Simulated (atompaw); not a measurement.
PBE PAW (atompaw) dataset for B (Z = 5), non-relativistic all-electron reference.

atompaw 4.2.0.5 was run on this input:

```
B 5
GGA-PBE loggrid 1500 logderivrange -3 5 201
2 2 0 0 0 0
2 1 1
0 0 0
c
v
v
2
2.60 2.60 2.05 2.35
y
-0.3
n
y
0.7
n
y
-0.1
n
custom polynom2 7 10 vanderbiltortho sinc
3 0 ultrasoft
2.60
1.20
2.60
2.60
1.95
PWSCFOUT
UPFDX 0.0125d0 UPFXMIN -7.d0 UPFZMESH 5.d0
END
```

Command:

```bash
atompaw < B.input > B.log
```

The program printed (summary file):

```
[... start of the log left out ...]
 Total energy
   Total                    :      -49.19115291824792
   Valence                  :      -10.96311860332786

 PAW parameters:
       lmax =            2
         rc =    2.6103615144357608
        irc =         1030
   rc_shape =    2.6103615144357608
    rc_vloc =    2.0525219008609361
    rc_core =    2.3572530806719669
   Vloc: Non norm-conserving form with l= 3;e=   0.0000E+00
   Projector type: improved polynomial pseudization + Vanderbilt ortho.
   Sinc^2 compensation charge shape zeroed at rc

 Number of basis functions     5
 No.   n  nodes  l      Energy         Cp coeff         Occ
  1    2    1    0   -0.6937307E+00 -0.9029392E+01  0.2000000E+01
  2  999    2    0   -0.3000000E+00 -0.1267451E-01  0.0000000E+00
  3    2    0    1   -0.2652360E+00 -0.3155976E+01  0.1000000E+01
  4  999    1    1    0.7000000E+00 -0.1022187E+01  0.0000000E+00
  5  999    0    2   -0.1000000E+00 -0.1833388E+03  0.0000000E+00

 Eigenvalues of overlap operator (in the basis of projectors):
    1       -7.67753712E-02
    2        2.52564951E+00
    3        4.09221030E+01
    4        1.65809129E+02
    5        4.21387234E+02

The overlap operator has at least one negative eigenvalue!
It might be not positive definite...
Program is stopping.
This probably means that your projectors are too similar
or that your PAW basis is incomplete.
Advice: try to change your input parameters (f.i. : reference energies).
```

The run stopped because the overlap operator built from these waves and projectors is not positive definite.

The run took about 0.15 s on one core of a shared server CPU.
